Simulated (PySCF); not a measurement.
Several molecules and their computed UV-vis stick spectra, shuffled. Level of theory: TDDFT wB97X-D/def2-SVPD, vertical, gas phase, core orbitals frozen in the response (PySCF 2.14.0, density-fitted response routines). Geometries: PBE0-D3(BJ)/def2-SVP; one conformer of each isolated species. Triplets are in the Tamm–Dancoff approximation. Atoms past krypton carry core potentials; spin–orbit coupling is left out.

A. B(CNMe)Me3, `C[N+]#[C-]->B(C)(C)C`
B. (2-hydroxy-2-methylpropyl)methylphenylphosphine sulfide, `CC(C)(O)C[P@@](C)(=S)c1ccccc1`
C. SnH2Me(nBu), `[H][Sn]([H])([CH3])[CH2]CCC`

Lowest singlet levels (six at most, fewer where fewer were computed) with oscillator strengths:

1. 238 nm (f 0.002); 233 nm (f 0.003); 229 nm (f 0.012); 209 nm (f 0.005); 207 nm (f 0.031); 204 nm (f 0.055); T1 4.12 eV
2. 172 nm (f 0.036); 165 nm (f 0.036); 159 nm (f 0.103); 157 nm (f 0.330); 155 nm (f 0.118); 154 nm (f 0.057); T1 6.78 eV
3. 206 nm (f 0.000); 202 nm (f 0.045 summed over 2 states); 186 nm (f 0.314); 170 nm (f 0.061 summed over 2 states); 166 nm (f 0.085 summed over 2 states); 152 nm (f 0.000) [of 10 roots; the last level is left out, as the window may have cut its degenerate partner]; T1 5.67 eV

Question: Which spectrum belongs to which structure?

Answer: 1 = B, 2 = C, 3 = A.
- A: S1 at 6.02 eV, HOMO-1/HOMO→LUMO/LUMO+1 (≥95%); Löwdin shares by element: HOMO (one of a set within 0.03 eV) carbon 50% or more, boron 23% (atoms not listed hold the other 27%); LUMO (one of a set within 0.03 eV) carbon 48% or more, nitrogen 29% (atoms not listed hold the other 23%); HOMO -9.20 and LUMO 1.46 eV; point group C3v, 2 of its 9 listed states under f = 0.0005.
- B: S1 at 5.22 eV, HOMO-1→LUMO (86%); Löwdin shares by element: HOMO sulfur 69%, phosphorus 11%, carbon 4% or more (atoms not listed hold the other 16%); LUMO carbon 64% or more (atoms not listed hold the other 36%); HOMO -8.39 and LUMO 0.48 eV.
- C: S1 at 7.22 eV, HOMO→LUMO (77%), HOMO→LUMO+2 (10%); Löwdin shares by element: HOMO carbon 52% or more, tin 20% (atoms not listed hold the other 29%); LUMO tin 56%, hydrogen 12% or more, carbon 8% or more (atoms not listed hold the other 23%); HOMO -9.35 and LUMO 1.80 eV.

A slash joins orbitals within 0.01 eV of each other, whose weights are summed (≥ marks a lower bound).

Timing: 3 timed runs behind this (TDDFT wB97X-D/def2-SVPD; inputs of 19 to 31 atoms) took 3.2 to 7.6 min of wall time each, on one thread of AMD EPYC or Arm Neoverse V1. The hosts were shared with other jobs.
